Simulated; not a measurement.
Compare A (`C[Si@H]1O[C@@H]1I`) with its isomer B (`C=C[SiH](O)I`).

Calculated with an electronic-structure code (gas phase, PBE0-D4/def2-TZVP geometries, no zero-point term in ΔE). CCSD(T)/CBS is the MP2 limit (def2-TZVPP, def2-QZVPP) plus CCSD(T) − MP2 in def2-TZVPP, frozen cores. Functionals use def2-TZVPP. B3LYP here is the variant with VWN-RPA as its local correlation; programs differ in this. def2 core potentials past Kr. For I outer-core shells are correlated without core-valence functions, which leaves a few kJ/mol of doubt a bond. Each species was taken in one conformer, which may not be the lowest.

**Question.** Which is lower in electronic energy at CCSD(T)/CBS, and by how much? (Best estimate.)

**Answer.** Computed: B, by 52.7 kcal/mol.

**Question.** Give E(B) − E(A) in kcal/mol with CCSD/def2-TZVPP, ωB97M-V, MP2/def2-TZVPP, B2PLYP, HF/def2-TZVPP, CCSD(T)/def2-TZVPP, B3LYP-D4. (Best estimate.)

**Answer.** The program gave: CCSD/def2-TZVPP -53.2, ωB97M-V -51.2, MP2/def2-TZVPP -51.5, B2PLYP -51.6, HF/def2-TZVPP -62.5, CCSD(T)/def2-TZVPP -51.7, B3LYP-D4 -51.7. None reverses the order clearly.

Largest T1 diagnostic: 0.012.

From PBE to PBE0 (25 % exact exchange), in def2-TZVPP and without D4, E(B) − E(A) moves by −3.5 kcal/mol. In def2-TZVPP, CCSD(T) changes the Hartree–Fock value by +10.8 kcal/mol (the triples alone add +1.5 kcal/mol) and MP2 changes it by +11.0 kcal/mol.

Wall-clock times of runs on species here (10 atoms): PBE0-D4/def2-TZVPP single point (2 runs), 1.2 to 3 s each; wB97M-V/def2-TZVPP single point (2 runs), 4.1 to 11 s each; PBE0-D4/def2-TZVP relaxation (2 runs), 14 to 45 s each; CCSD(T)/def2-TZVPP single point (2 runs), 74 s to 4.1 min each. They ran on 4 threads of AMD EPYC 9R45 or Arm Neoverse V2. The hosts were shared, so the times are rough. The program was a development build.
